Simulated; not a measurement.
Kinetic energies: the exact non-interacting value of the Kohn-Sham orbitals and orbital-free approximations, as 100 (|E| - |E exact|)/|E exact|, negative where the magnitude is too small. Species: Cn [Rn] 5f14 6d10 7s2; Ra2+ [Rn]; Fr [Rn] 7s1. Method: non-relativistic Kohn-Sham, LDA (Slater exchange, Perdew-Wang correlation), spin-polarised, spherical densities, point nucleus; computed with a radial shooting solver on a logarithmic mesh with Libxc functionals. Every spin shell is full or empty, so the densities are truly spherical. Functionals are evaluated on that one density, not self-consistently.

[
 {"functional": "exact (hartree)", "Cn": "40921.3", "Ra2+": "23081.4", "Fr": "22463.6"},
 {"functional": "Thomas-Fermi", "Cn": "-4.13", "Ra2+": "-4.46", "Fr": "-4.48"},
 {"functional": "TF + vW", "Cn": "+27.45", "Ra2+": "+29.80", "Fr": "+29.91"},
 {"functional": "TF + vW/9", "Cn": "-0.62", "Ra2+": "-0.66", "Fr": "-0.66"},
 {"functional": "TF + vW/5", "Cn": "+2.18", "Ra2+": "+2.39", "Fr": "+2.40"},
 {"functional": "LC94", "Cn": "+0.04", "Ra2+": "+0.04", "Fr": "+0.04"},
 {"functional": "APBEK", "Cn": "+0.05", "Ra2+": "+0.06", "Fr": "+0.06"},
 {"functional": "Thakkar", "Cn": "-0.87", "Ra2+": "-0.79", "Fr": "-0.79"},
 {"functional": "LKT", "Cn": "+14.02", "Ra2+": "+15.35", "Fr": "+15.41"},
 {"functional": "PG1", "Cn": "+10.89", "Ra2+": "+11.95", "Fr": "+12.00"},
 {"functional": "DePristo-Kress", "Cn": "-0.20", "Ra2+": "-0.19", "Fr": "-0.19"},
 {"functional": "Ernzerhof", "Cn": "-0.45", "Ra2+": "-0.46", "Fr": "-0.46"}
]

Time and hardware: 3 timed runs behind this took 0.55 to 0.67 s of wall time each, on one thread (processor not recorded).
